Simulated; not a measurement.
Calculated with an electronic-structure code (gas phase, PBE0-D4/def2-TZVP geometries, no zero-point term in ΔE). CBS: MP2 limit from def2 TZ/QZ plus the TZ coupled-cluster correction, frozen cores. This one scheme is used for every species. DFT in def2-TZVPP. Triplets are unrestricted, without spin–orbit coupling. For Ge outer-core shells are correlated without core-valence functions, which leaves a few kJ/mol of doubt a bond. Scalar relativity is left out up to krypton. Each species was taken in one conformer, which may not be the lowest.

Reaction (formal loss of a carbene): `C[NH][Ge]([F])([F])[F]` → `[CH2]` (triplet) + `[NH2][Ge]([F])([F])[F]`

```csv
level,ΔE (kJ/mol),difference from CCSD(T)/CBS
PBE-D4,403.2,7.5
r2SCAN-D4,372.1,-23.6
BHLYP-D4,379.9,-15.8
CAM-B3LYP-D4,395.9,0.2
ωB97X-V,408.5,12.8
B2PLYP,387.0,-8.7
PBE-QIDH,390.8,-4.9
PBE,396.9,1.2
revPBE,372.1,-23.6
r2SCAN,370.3,-25.4
CAM-B3LYP,390.3,-5.4
MP2/def2-SVP,393.1,-2.6
CCSD/def2-SVP,379.3,-16.4
MP2/def2-TZVPP,395.1,-0.6
SCS-MP2/def2-TZVPP,398.6,2.9
CCSD/CBS(def2),385.1,-10.6
CCSD(T)/CBS,395.7,0
```

Largest T1 diagnostic among the species: 0.012.

Leaving LDA and LC-ωPBE aside and taking each functional with its dispersion term where it has one, the values, not all of them listed here, spread over 40.5 kJ/mol, from r2SCAN0-D4 to ωB97X-V. LDA lies +72.1 kJ/mol from PBE without D4. At CCSD(T), def2-SVP lies −8.4 kJ/mol from the extrapolated value and def2-TZVPP −10.9 kJ/mol. From PBE to PBE0 (25 % exact exchange), in def2-TZVPP and without D4, ΔE moves by −8.5 kJ/mol.

CCSD(T)/CBS has its own doubt, a few kJ/mol and more with outer-core shells, so smaller differences from it don't rank the levels.

Wall-clock times of runs on species here (3 to 10 atoms): PBE-D4/def2-TZVPP single point (3 runs), 0.5 to 3.1 s each; CAM-B3LYP-D4/def2-TZVPP single point (3 runs), 0.51 to 4.9 s each; wB97X-V/def2-TZVPP single point (3 runs), 0.96 to 10 s each; CCSD(T)/def2-TZVPP single point (3 runs), 1 s to 8.7 min each. They ran on 2 to 4 threads of various AMD EPYC and Arm Neoverse processors. The hosts were shared with other jobs. The program was a development build.
